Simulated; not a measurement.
# Abstraction of F: CHBrF2 + C3H5 → CHBrF + C3H5F

Gas-phase species: CHBrF2 (bromodifluoromethane) `FC(F)Br`, singlet; C3H5 `[CH2]C=C`, doublet; CHBrF `F[CH]Br`, doublet; C3H5F (allyl fluoride) `C=CCF`, singlet. A radical takes F: the energy is the difference in strength between two C–F bonds in different surroundings.

Shapes, held fixed at every level: PBE0-D4/def2-TZVP. Flexible molecules stand in one conformer, not always the lowest. Programs: an electronic-structure code. Electronic energies: no zero-point or thermal term.

Estimate ΔE of this reaction.

B2PLYP/def2-TZVPP gives ΔE = +80.0 kJ/mol; the levels span +80.0 to +96.1. The median of the levels is +84.9. No measured value is set beside it here. Spin contamination: C3H5 (⟨S²⟩ up to 0.95). Open shells run unrestricted. Relativity is left out for Br. Outer-core shells of Br are correlated, in sets that cover them unevenly. Core time is wall time times threads, on shared x86 and Arm servers, and rough.

```
               level                    kind  ΔE (kJ/mol) core time (sum over the molecules)
       HF/def2-TZVPP            Hartree–Fock        +96.1                                  –
   PBE-D4/def2-TZVPP                     GGA        +84.5                               16 s
r2SCAN-D4/def2-TZVPP                meta-GGA        +94.8                               31 s
 B3LYP-D4/def2-TZVPP           global hybrid        +84.0                               22 s
  PBE0-D4/def2-TZVPP           global hybrid        +86.0                               18 s
  wB97M-V/def2-TZVPP  range-separated hybrid        +85.2                               66 s
  wB97X-V/def2-TZVPP  range-separated hybrid        +81.0                               48 s
   B2PLYP/def2-TZVPP           double hybrid        +80.0                               30 s
```

Time and hardware: 36 timed runs behind this (inputs of 4 to 9 atoms) needed 1.1 to 72 s of wall time each (median 3.4 s), on 1 to 4 threads of AMD EPYC 9R45 (Zen 5) or Arm Neoverse V1 (where recorded). For example: PBE-D4/def2-TZVPP single point (4 runs, 4 to 9 atoms), 1.1 to 2.4 s each on 2 to 4 threads; PBE0-D4/def2-TZVP vibrational analysis (3 runs, 4 to 8 atoms), 22 to 70 s each on 2 to 4 threads. This isn't a like-for-like benchmark. Some hosts were shared, so the times are rough. The program was a development build.
